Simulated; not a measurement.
Task: All-electron atom: Th IV in [Rn] 5f1. Calculated with a radial shooting solver on a logarithmic mesh with Libxc functionals: scalar-relativistic Kohn-Sham, PBE, spin-unpolarised, spherical densities, point nucleus. Some entries of the table are withheld. Estimate them.

orbital,occ.,eigenvalue (eV),r(max) (bohr),<r> (bohr)
1s,2,-110082.1,0.008437,0.01408
2s,2,-20427.31,0.04991,0.05918
2p,6,-17088.06,(1),0.05487
3s,2,-5132.854,0.1411,0.1527
3p,6,-4201.012,0.1434,0.1565
3d,10,-3367.737,0.1171,0.1422
4s,2,-1303.816,0.3148,0.3316
4p,6,-999.3171,0.3356,0.3565
4d,10,(2),0.3390,0.3707
4f,14,-347.0373,0.2963,0.3702
5s,2,-300.9321,0.6596,0.6975
5p,6,(3),0.7329,0.7857
5d,10,-108.8961,0.8351,0.9321
6s,2,-65.1537,1.419,1.543
6p,6,-42.8575,1.688,(4)
5f,1,-22.6929,1.166,1.579
6d,0,-21.4845,2.306,2.658
7s,0,-20.9514,3.196,3.403
7p,0,-15.4444,3.902,4.134

Result: 
(1) 2p r(max) (bohr): 0.04243
(2) 4d eigenvalue (eV): -684.3162
(3) 5p eigenvalue (eV): -208.3203
(4) 6p <r> (bohr): 1.869

Run time: the run behind this took 0.21 s on one thread (processor not recorded).
